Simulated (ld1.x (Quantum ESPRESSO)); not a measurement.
Before and after: TM potential for Po

polonium (Po), norm-conserving Troullier–Martins (Kleinman–Bylander form), made with ld1.x (Quantum ESPRESSO) 7.5 (PBE, fully relativistic). Core [Xe] 4f14, reference 5d10 6s2 6p3 (charge +1). Waves: 6s (bound): rc 1.45 bohr; 6p (bound): rc 1.95 bohr; 5d (bound): rc 1.55 bohr. Local part: all-electron potential smoothed inside 1.40 bohr (lloc = -2). Core correction: none.

Open shells are filled in proportion to 2j + 1 (rel_dist='average').

Change: wave 5d (bound): rc 1.55 bohr becomes 5d (bound): rc 1.86 bohr.

Cutoffs: the cutoffs (Ry, on a coarse ladder) from which the occupation-weighted sum of valence levels, in a spherical-Bessel basis at the reference potential, stays within 10 and 1 mRy of its value at 400 Ry; they do not see the model core or the augmentation charge, which bear on the density cutoff. Errors are all-electron minus pseudo energies relative to the spin-unpolarised reference configuration.

Question: How do hardness, ghosts and transferability respond?

Answer: The potential gets neither clearly harder nor softer (70 Ry and 160 Ry → 70 Ry and 160 Ry); both files keep a bound ghost (p, s); the errors of the 7 common tests hardly move; the range in which the d3/2 phases agree narrows (upper end at the end of the scan → 1.8).

| quantity | base | changed |
| --- | --- | --- |
| cutoff, loose | 70 Ry | 70 Ry |
| cutoff, tight | 160 Ry | 160 Ry |
| bound ghosts | s, p3/2 | s, p3/2 |
| error for 5d10 6s2 6p4, meV [ΔE -9.39 eV] | +9.7 | +9.8 |
| error for 5d10 6s2 6p2, meV [ΔE 17.20 eV] | +13 | +13 |
| error for 5d10 6s2 6p1, meV [ΔE 42.94 eV] | +42 | +42 |
| error for 5d10 6s0 6p6, meV [ΔE 13.26 eV] | -22 | -21 |
| error for 5d10 6s1 6p5, meV [ΔE 1.78 eV] | -7.1 | -6.7 |
| error for 5d10 6s1 6p4, meV [ΔE 11.86 eV] | +6.1 | +6.5 |
| error for 5d10 6s2 6p4.3, meV [ΔE -10.82 eV] | +15 | +15 |
| s: phases at 2.15 bohr within 0.05 rad from the reference energy up to (Ry; the scan ends near 5) | 4.3 | 4.3 |
| p1/2: phases at 2.15 bohr within 0.05 rad from the reference energy up to (Ry; the scan ends near 5) | 0.3 | 0.3 |
| p3/2: phases at 2.15 bohr within 0.05 rad from the reference energy up to (Ry; the scan ends near 5) | -0.5 | -0.5 |
| d3/2: phases at 2.15 bohr within 0.05 rad from the reference energy up to (Ry; the scan ends near 5) | to the end of the scan | 1.8 |
| d5/2: phases at 2.15 bohr within 0.05 rad from the reference energy up to (Ry; the scan ends near 5) | to the end of the scan | to the end of the scan |

 A true bound ghost makes a file unfit for plane-wave use even where its test errors are small: the radial tests pick states by their node count and pass the ghost by.

The phases are scanned on a grid, which can step over a narrow ghost, so a range of agreement may be shorter than given.

Of two timed runs behind this, the shorter took 3.4 s of wall time and the longer 3.8 s, on one thread (processor not recorded).
